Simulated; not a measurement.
Results of a calculation; reference values are marked as such.
Species: the uranium ion U+. Configuration: [Rn] 5f3 7s2. Level of theory: Dirac Kohn-Sham, BLYP, spin-unpolarised, spherical densities, finite nucleus; open shells fill j = l - 1/2 first; Fermi nuclear charge, rms radius 5.8571 fm (a radial shooting solver on a logarithmic mesh with Libxc functionals).

Radial electron density D(r) = 4 pi r^2 rho(r):

r (bohr),D(r) (e/bohr)
0.001206,29.20
0.001661,43.27
0.002269,61.51
0.003125,84.50
0.004269,108.8
0.00588,130.7
0.008032,142.1
0.01106,139.2
0.01523,127.9
0.02081,127.6
0.02866,151.7
0.03915,176.9
0.05392,165.1
0.07425,143.6
0.1014,165.3
0.1397,159.8
0.1908,109.8
0.2628,120.4
0.3619,103.5
0.4945,51.28
0.6809,38.17
0.9303,24.96
1.281,13.24
1.75,7.513
2.41,2.944
3.319,1.162
4.535,0.4677
6.245,0.08396
8.531,0.004705

D(r) has 4 maxima, at r = 0.00884, 0.0421, 0.117, 0.292 bohr, and minima at 0.0180, 0.0743, 0.208 bohr, inside which lie 2.07, 10.90, 30.14 electrons.

Run time: the run behind this took 0.25 s of wall time on one thread (processor not recorded).
